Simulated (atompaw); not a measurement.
## polonium (Po) PAW (atompaw): all-electron and pseudo phase curves

atompaw 4.2.0.5 input, output lines left out:

```
Po 84
GGA-PBESOL scalarrelativistic loggrid 2001 logderivrange -4 5 226
6 6 5 4 0 0
6 1 4
0 0 0
c
c
c
c
c
v
c
c
c
c
v
c
c
v
c
2
2.10 1.80 1.55 1.24
y
0.45
n
y
1.6
n
y
-2.05
n
custom polynom2 7 10 vanderbiltortho besselshape
bessel
2.10
2.10
2.10
2.10
2.10
2.10
```

The phase is arctan(r·u′/u) with u = r·R(r), unwrapped; energies in Ry, scanned from -4 to 5 Ry. A pole is an energy at which the radial function vanishes at the test radius. The pseudo phase is shifted by a multiple of π to meet the all-electron one at the reference energy, and phase errors are pseudo minus all-electron; the curves can meet again beyond the range given. Levels narrower than the energy grid can be missing from the lists of poles.

Q: For each channel, where are the poles, and over which energies does the pseudopotential scatter like the atom?

A:

```tsv
channel	radius (bohr)	reference energy (Ry)	poles, all-electron	poles, pseudo	unbroken range about the reference energy with phases within 0.05 rad	phase error 1 Ry above the reference energy (rad)
s	2.11	-1.25	1.60	1.60	the whole range	-0.000
p	2.11	-0.42	4.24	-3.72, 4.26	above -3.5	+0.000
d	2.11	-2.44	-2.09	-2.09	below 1.7	+0.000
```

Note: ghost states, extra bound levels that the all-electron valence spectrum of the same l lacks: s at -63.7 eV, p at -51.0 eV. A true bound ghost makes a file unfit for plane-wave use.

Phases in the s channel:

```
E (Ry)  all-electron  pseudo
 -4.00         1.206   1.207
 -3.52         1.145   1.145
 -3.04         1.049   1.050
 -2.56         0.879   0.879
 -2.08         0.526   0.526
 -1.60        -0.181  -0.180
 -1.12        -0.855  -0.855
 -0.64        -1.183  -1.183
 -0.16        -1.345  -1.345
  0.32        -1.438  -1.438
  0.80        -1.500  -1.500
  1.28        -1.546  -1.546
  1.76        -1.582  -1.582
  2.24        -1.612  -1.612
  2.72        -1.639  -1.639
  3.20        -1.666  -1.666
  3.68        -1.692  -1.692
  4.16        -1.720  -1.720
  4.64        -1.752  -1.752
```

The phases are scanned on a grid, which can step over a narrow ghost, so a range of agreement may be shorter than given.

Timing: the atompaw run behind this took 13 s on one thread (processor not recorded).
